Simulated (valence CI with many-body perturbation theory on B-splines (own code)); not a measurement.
**Rf²³⁺: electric-dipole lines**

Level of theory: relativistic CI+MBPT: three valence electrons over a frozen Dirac-Fock core [Xe] 4f14 5d10, radial functions for each j: 8 s, 8 p, 9 d, 9 f, 6 g, 3 h, 2 i, with the one-electron correlation potential Σ1, the two-electron term Σ2, the three-electron term Σ3, Breit, model QED; selected CI, second order for the rest (own B-spline code, finite nucleus).

No measured levels were compared; by estimate terms of the open shell hold to a few per cent of their energy, and close levels can change places; configurations with another count of f electrons can be misplaced by thousands of cm⁻¹. Core correlation moves these levels by up to 13000 cm⁻¹, and in measured spectra 5 to 20 % of such shifts remained as error; rates that hang on mixing are uncertain with them. The start configuration was taken from a lighter ion of the sequence.

Lines 1 to 50 of 224 in falling wavelength, among levels below 278990 cm⁻¹, chosen from the strongest by gf and those to the six lowest levels. Wavelengths and rates use the calculated energies, so an error of 2000 cm⁻¹ moves a line at 540.0 nm by 11 % and its rate by three times that or more. Electric multipoles are in the length gauge, E1 and E2 with the static RPA response of the core. Weak lines are less certain than strong ones. Lines between different terms over intervals too small for the method are left out, as are lines whose strength nearly cancels. The highest levels of a list are the least certain.

Levels are named by their leading jj configuration (3d3/2^4 stands for four electrons in 3d with j = 3/2), which in mixed levels can hold well under half, so a name can repeat and another be missing. Letters in brackets count levels of one name in rising energy.

```tsv
λ vac (nm)	Upper	Lower	A (s⁻¹)	log gf	Branch %
540.0	(5f5/2^2 6s) J=7/2	(5f7/2 6s^2) J=7/2	3.77e+01	-5.88	0.9
380.5	(5f5/2^2 6s) J=9/2	(5f7/2 6s^2) J=7/2	1.95e+03	-4.37	99.4
371.9	(5f5/2^3) J=3/2	(5f5/2 5f7/2 6s) J=3/2 [b]	5.10e+03	-4.37	0.5
366.3	(5f5/2^3) J=9/2	(5f5/2 5f7/2 6s) J=7/2 [b]	2.95e+03	-4.23	4.5
321.4	(5f5/2^2 5f7/2) J=9/2 [a]	(5f7/2^2 6s) J=7/2	5.17e+03	-4.10	1.8
321.1	(5f5/2^3) J=9/2	(5f5/2 5f7/2 6s) J=9/2 [b]	4.61e+03	-4.15	7.0
291.1	(5f5/2 5f7/2^2) J=1/2	(5f7/2^2 6s) J=1/2	3.83e+04	-4.01	1.6
283.9	(5f5/2^2 5f7/2) J=13/2	(5f7/2^2 6s) J=11/2	7.38e+03	-3.90	11.5
276.4	(5f5/2^2 5f7/2) J=5/2 [b]	(5f7/2^2 6s) J=3/2	1.47e+04	-4.00	1.6
267.4	(5f5/2^2 6s) J=5/2	(5f7/2 6s^2) J=7/2	2.28e+03	-4.83	2.7
235.7	(5f5/2^2 5f7/2) J=13/2	(5f7/2^2 6s) J=13/2	8.34e+03	-4.01	13.0
212.3	(5f5/2^2 5f7/2) J=3/2 [a]	(5f5/2 5f7/2 6s) J=1/2	2.05e+04	-4.26	3.6
197.2	(5f5/2^3) J=3/2	(5f5/2 5f7/2 6s) J=5/2 [a]	3.50e+04	-4.09	3.3
185.0	(5f5/2^2 5f7/2) J=15/2	(5f7/2^2 6s) J=13/2	4.79e+03	-4.40	21.8
175.7	(5f5/2^2 5f7/2) J=3/2 [a]	(5f5/2 5f7/2 6s) J=3/2 [b]	1.20e+05	-3.65	21.4
175.1	(5f5/2^2 6s) J=7/2	(5f5/2 6s^2) J=5/2	3.97e+03	-4.84	99.1
167.3	(5f5/2^2 5f7/2) J=9/2 [b]	(5f7/2^2 6s) J=11/2	9.19e+03	-4.41	1.2
165.8	(5f5/2 5f7/2 6s) J=9/2 [a]	(5f7/2 6s^2) J=7/2	4.95e+04	-3.69	98.5
162.8	(5f5/2 5f7/2^2) J=13/2 [a]	(5f7/2^2 6s) J=11/2	7.98e+04	-3.35	35.7
162.4	(5f5/2^2 5f7/2) J=13/2	(5f5/2 5f7/2 6s) J=11/2 [b]	2.06e+04	-3.94	32.0
162.2	(5f5/2 5f7/2 6s) J=7/2 [a]	(5f7/2 6s^2) J=7/2	2.13e+02	-6.17	0.5
159.1	(5f5/2^2 5f7/2) J=11/2 [b]	(5f7/2^2 6s) J=13/2	5.72e+04	-3.58	3.5
155.7	(5f5/2 5f7/2^2) J=5/2 [a]	(5f7/2^2 6s) J=3/2	1.36e+05	-3.53	14.2
153.3	(5f5/2^2 5f7/2) J=1/2	(5f5/2 5f7/2 6s) J=1/2	7.04e+04	-4.30	20.7
152.9	(5f5/2^2 5f7/2) J=3/2 [b]	(5f5/2 5f7/2 6s) J=1/2	9.74e+04	-3.86	7.7
151.5	(5f5/2^2 5f7/2) J=3/2 [a]	(5f5/2 5f7/2 6s) J=5/2 [b]	2.29e+05	-3.50	40.7
148.9	(5f5/2 5f7/2^2) J=3/2 [a]	(5f7/2^2 6s) J=5/2	2.31e+05	-3.51	17.5
147.2	(5f5/2^2 5f7/2) J=7/2 [a]	(5f5/2 5f7/2 6s) J=5/2 [b]	3.40e+04	-4.05	8.2
145.8	(5f5/2 5f7/2^2) J=13/2 [a]	(5f7/2^2 6s) J=13/2	5.92e+04	-3.58	26.5
144.9	(5f5/2 5f7/2 6s) J=9/2 [b]	(5f7/2 6s^2) J=7/2	4.45e+04	-3.85	98.4
142.9	(5f5/2^2 6s) J=3/2	(5f5/2 6s^2) J=5/2	1.01e+05	-3.91	100.0
141.6	(5f5/2 5f7/2 6s) J=5/2 [a]	(5f7/2 6s^2) J=7/2	1.07e+03	-5.72	0.5
141.4	(5f5/2^2 5f7/2) J=9/2 [b]	(5f7/2^2 6s) J=9/2	2.57e+04	-4.11	3.4
140.0	(5f5/2^2 5f7/2) J=11/2 [a]	(5f5/2 5f7/2 6s) J=9/2 [a]	1.80e+04	-4.20	38.9
139.3	(5f5/2^2 5f7/2) J=9/2 [a]	(5f5/2 5f7/2 6s) J=7/2 [b]	9.54e+04	-3.56	33.8
138.8	(5f5/2 5f7/2^2) J=9/2 [a]	(5f7/2^2 6s) J=7/2	9.17e+04	-3.58	20.8
138.6	(5f5/2^2 5f7/2) J=13/2	(5f5/2 5f7/2 6s) J=13/2	1.44e+04	-4.24	22.4
137.3	(5f5/2 5f7/2 6s) J=7/2 [b]	(5f7/2 6s^2) J=7/2	6.96e+04	-3.80	41.3
135.5	(5f5/2 5f7/2^2) J=5/2 [a]	(5f7/2^2 6s) J=5/2	2.31e+05	-3.42	24.2
135.3	(5f5/2^3) J=9/2	(5f5/2^2 6s) J=9/2	3.24e+04	-4.05	49.3
133.5	(5f5/2^2 5f7/2) J=11/2 [a]	(5f5/2 5f7/2 6s) J=11/2 [a]	1.56e+04	-4.30	33.7
133.0	(5f5/2^2 5f7/2) J=3/2 [b]	(5f5/2 5f7/2 6s) J=3/2 [b]	4.37e+04	-4.33	3.4
132.4	(5f5/2^2 5f7/2) J=5/2 [b]	(5f5/2 5f7/2 6s) J=3/2 [b]	7.55e+04	-3.92	8.0
132.2	(5f5/2^2 5f7/2) J=9/2 [a]	(5f5/2 5f7/2 6s) J=9/2 [b]	8.65e+04	-3.64	30.6
132.2	(5f5/2 5f7/2^2) J=11/2 [a]	(5f7/2^2 6s) J=11/2	1.14e+05	-3.45	34.6
131.6	(5f5/2^2 6s) J=5/2	(5f5/2 6s^2) J=5/2	8.25e+04	-3.89	97.3
127.4	(5f5/2^2 5f7/2) J=5/2 [a]	(5f5/2 5f7/2 6s) J=7/2 [b]	5.51e+04	-4.09	9.7
124.3	(5f5/2^2 5f7/2) J=7/2 [a]	(5f5/2 5f7/2 6s) J=7/2 [b]	3.28e+04	-4.22	7.9
123.9	(5f5/2^2 5f7/2) J=3/2 [a]	(5f5/2 5f7/2 6s) J=5/2 [a]	8.46e+04	-4.11	15.1
122.6	(5f5/2 5f7/2^2) J=5/2 [b]	(5f7/2^2 6s) J=3/2	9.66e+04	-3.88	4.1
```

Time and hardware: the run behind this took 4 min on one thread of Intel Xeon Platinum 8259CL (Skylake/Cascade Lake). The host was shared with other jobs.
